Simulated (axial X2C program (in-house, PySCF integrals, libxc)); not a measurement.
## Working with the constants of RaSe

A bond curve at the PBE0 level, 2c, was computed with an in-house relativistic program for diatomic molecules (basis Ra dyall-cv3z [15s17p11d7f1g], Se dyall-cv3z [8s9p6d4f1g] (cores contracted in-house)) for the state Ω = 0 (closed shell). Its fit gives Re = 2.7379 Å, ωe = 229.9 cm⁻¹, ωexe = 0.364 cm⁻¹ and αe = 8.055e-05 cm⁻¹; the masses are 226.0254 and 79.9165 u. Two-component means X2C with spin–orbit coupling and atomic mean-field Coulomb and Gaunt terms.

(1) Find the reduced mass, Be and the force constant.

(2) The dipole moment p changes by 6.22 D/Å at Re. What harmonic infrared intensity follows?

(3) Estimate the centrifugal constant by the Kratzer relation.

(4) Estimate De from a Morse curve and compare with the computed well depth of 3.309 eV to Ra + Se.

(5) Where do the fundamental and the first overtone lie?

The state is a single determinant with fixed occupations, the lowest that a limited PBE0 search found. Dissociation energies refer to the lowest single-determinant-based atoms at the same level and basis. The functionals have no current-density term, which raises determinants with orbital currents, atoms included. The stretched end of a curve changes character and is left out.

Results:

(1) From the PBE0 values: μ = 59.0411 u. Be = 16.8576/(μ Re²) = 0.03809 cm⁻¹. k = 5.8918×10⁻⁷ μ ωe² = 1.84 mdyn/Å.

(2) I = 42.256 × (dp/dR)²/μ = 28 km/mol.

(3) D = 4Be³/ωe² = 4.18e-09 cm⁻¹.

(4) De(Morse) = ωe²/(4ωexe) = 4.501 eV against 3.309 eV computed, a ratio of 1.36. The extrapolation overshoots: the well softens faster than a Morse curve, or the lowest atomic limit lies below the one to which the curve heads.

(5) ν(1←0) = ωe − 2ωexe = 229.2 cm⁻¹; ν(2←0) = 2ωe − 6ωexe = 457.6 cm⁻¹.

Cost: the calculation behind this (2 atoms in its input) needed 12 s of wall time on 2 threads of Arm Neoverse V1. The host was shared with other jobs, which can slow a run.
